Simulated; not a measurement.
Reactions of CH$_{5}$FNNbO, SMILES `[CH3][Nb]([NH2])(=[O])[F]`.

Program: an electronic-structure code. Geometries: PBE0-D4/def2-TZVP. ΔE: electronic, gas phase. CCSD(T)/CBS is the MP2 limit (def2-TZVPP, def2-QZVPP) plus CCSD(T) − MP2 in def2-TZVPP, frozen cores. This one scheme is used for every species. DFT in def2-TZVPP. Elements past krypton have def2 core potentials. For In, Nb, Ta outer-core shells are correlated without core-valence functions, which leaves a few kJ/mol of doubt a bond. Each species was taken in one conformer, which may not be the lowest.

| reaction | PBE0-D4 (kJ/mol) | ωB97M-V (kJ/mol) | ωB97X-V (kJ/mol) | CCSD(T)/CBS(def2) (kJ/mol) |
| --- | --- | --- | --- | --- |
| `[CH3][Nb]([NH2])(=[O])[F]` + `[OH][In]([Cl])[O][SiH3]` → `[CH3][Nb](=[O])([OH])[F]` + `[NH2][In]([Cl])[O][SiH3]` | -40 | -40 | -41 | -35 |
| `[CH3][Nb]([NH2])(=[O])[F]` + H–F → `[CH3][Nb](=[O])([F])[F]` + NH₃ | -76 | -80 | -84 | -68 |
| `[CH3][Nb]([NH2])(=[O])[F]` + `CCB(N)F` → `[NH2][Nb]([NH2])(=[O])[F]` + `CCB(C)F` | 17 | 17 | 14 | 18 |
| `[CH3][Nb]([NH2])(=[O])[F]` + `[O]=[Ta]([OH])([OH])[Cl]` → `[CH3][Nb](=[O])([F])[Cl]` + `[NH2][Ta](=[O])([OH])[OH]` | -8 | -7 | -7 | -8 |
| `[CH3][Nb]([NH2])(=[O])[F]` + HCl → `[CH3][Nb]([NH2])(=[O])[Cl]` + H–F | 2 | 9 | 13 | -4 |
| `[CH3][Nb]([NH2])(=[O])[F]` + `OC(O)CF` → `[NH2][Nb](=[O])([OH])[F]` + `CC(O)CF` | -158 | -160 | -163 | -161 |
| `[CH3][Nb]([NH2])(=[O])[F]` + `N=C(CF)CF` → `[CH3][Nb](=[O])([F])[F]` + `N=C(CN)CF` | -92 | -92 | -94 | -88 |
| `[CH3][Nb]([NH2])(=[O])[F]` + NH₃ → `[NH2][Nb]([NH2])(=[O])[F]` + CH₄ | -102 | -102 | -104 | -100 |
| `[CH3][Nb]([NH2])(=[O])[F]` + `CC(C)BCl` → `[NH2][Nb](=[O])([F])[Cl]` + `CBC(C)C` | -79 | -77 | -79 | -75 |
| `[CH3][Nb]([NH2])(=[O])[F]` + H₂O → `[CH3][Nb](=[O])([OH])[F]` + NH₃ | -46 | -49 | -51 | -42 |

Largest T1 diagnostic: 0.022, for `[NH2][Nb](=[O])([OH])[F]`.

Wall-clock times of runs on species here (2 to 16 atoms): CCSD(T)/def2-QZVPP single point (5 runs), 0.75 to 10 s each on 2 threads; CCSD(T)/def2-TZVPP single point (25 runs), 0.25 s to 7.1 min each on 2 to 4 threads, plus one NVIDIA H100 GPU for one of the runs. They ran on various AMD EPYC, Arm Neoverse and Intel Xeon processors (where recorded). Some hosts and some GPUs were shared with other jobs. The program was a development build.
